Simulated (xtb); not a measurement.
H8LiO4, charge +1, singlet, geometry from GFN2-xTB (such geometries of metal compounds can be far from the true shape), atoms displaced at random by about 0.06 Å a coordinate; GFN2-xTB run with xtb.

A correct input:

xtb was given this input:
```
$ xtb mol.xyz --gfn 2 --chrg 1 --uhf 0 --ohess --json

# file mol.xyz
13

Li     0.02071684    -0.04904167    -0.07496985
O      1.62962925    -0.31369801    -0.92871248
H      1.77774740     0.15666943    -1.73888696
H      2.37938297    -0.87918342    -0.61593090
O      0.51928840     0.36974171     1.73678698
H      1.19946097     0.88177660     2.10702234
H     -0.01764366    -0.04253671     2.52792675
O     -0.77688753     1.52060207    -0.64578898
H     -1.41450902     1.58844884    -1.56806352
H     -0.89985859     2.43150988    -0.38910991
O     -1.15903903    -1.65141171    -0.06286386
H     -2.02649313    -1.59442604     0.14388477
H     -0.96972882    -2.29163715    -0.43636206
```

It converges to -20.31963 Eh.

Edit:
```diff
-$ xtb mol.xyz --gfn 2 --chrg 1 --uhf 0 --ohess --json
+$ xtb mol.xyz --gfn 2 --chrg 1 --uhf 0 --ohess --solvent --json
```

Task: Predict the outcome of the edited job.

Result: An option is misspelt. The program ignores the option; the run is otherwise unchanged.

Edit:
```diff
-$ xtb mol.xyz --gfn 2 --chrg 1 --uhf 0 --ohess --json
+$ xtb mol.xyz --gfn 3 --chrg 1 --uhf 0 --ohess --json
```

Task: What does the program do after this edit?

Result: --gfn 3 names no method. The program accepts it and gives the same energy as the correct input, -20.31963 Eh, so here the slip does no harm.

Edit:
```diff
-$ xtb mol.xyz --gfn 2 --chrg 1 --uhf 0 --ohess --json
+$ xtb mol.xyz --gfn 2 --chrg 1 --uhf 0 --ohess --alpb chc3l --json
```

Task: What does the program do after this edit?

Result: The solvent name is misspelt. The program stops before any SCF cycle: `-1- solv_model_loadInternalParam: solvent: 'chc3l' is not parametrized`.
